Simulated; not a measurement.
Species: the meitnerium ion Mt14+. Configuration: [Hg] 5f14 6p1 (not the ground configuration). Method: scalar-relativistic Kohn-Sham, PBE, spin-polarised, spherical densities, finite nucleus; open shells are filled with parallel spins first (spin-orbit coupling, left out, can overturn this in heavy ions); Fermi nuclear charge, rms radius 6.02 fm (estimated from 0.836 A^(1/3) + 0.57 fm); computed with a radial shooting solver on a logarithmic mesh with Libxc functionals.

Unscreened Slater integrals over Kohn-Sham orbitals (eV). They are taken over the spin-up orbitals.

| integral | value |
|---|---|
| F0(6p,6p) | 21.846 |
| F2(6p,6p) | 12.108 |
| F0(6p,5f) | 25.130 |
| F2(6p,5f) | 10.699 |
| G2(6p,5f) | 5.1022 |
| G4(6p,5f) | 4.1726 |
| F0(6p,6s) | 23.420 |
| G1(6p,6s) | 14.297 |
| F0(6p,5d) | 26.042 |
| F2(6p,5d) | 9.5682 |
| G1(6p,5d) | 2.7108 |
| G3(6p,5d) | 2.7093 |
| F0(5f,5f) | 33.246 |
| F2(5f,5f) | 17.132 |
| F4(5f,5f) | 11.483 |
| F6(5f,5f) | 8.5565 |
| F0(5f,6s) | 28.281 |
| G3(5f,6s) | 7.5393 |
| F0(5f,5d) | 35.883 |
| F2(5f,5d) | 18.321 |
| F4(5f,5d) | 12.283 |
| G1(5f,5d) | 22.707 |
| G3(5f,5d) | 14.321 |
| G5(5f,5d) | 10.342 |
| F0(6s,6s) | 25.671 |
| F0(6s,5d) | 29.636 |
| G2(6s,5d) | 5.5331 |
| F0(5d,5d) | 39.359 |
| F2(5d,5d) | 20.811 |
| F4(5d,5d) | 14.277 |

Derived for the open shells (J is the average intra-shell exchange parameter used in DFT+U). 6p: J = F2/5 = 2.422 eV.

The calculation behind this took 0.41 s (wall time) on one thread (processor not recorded).
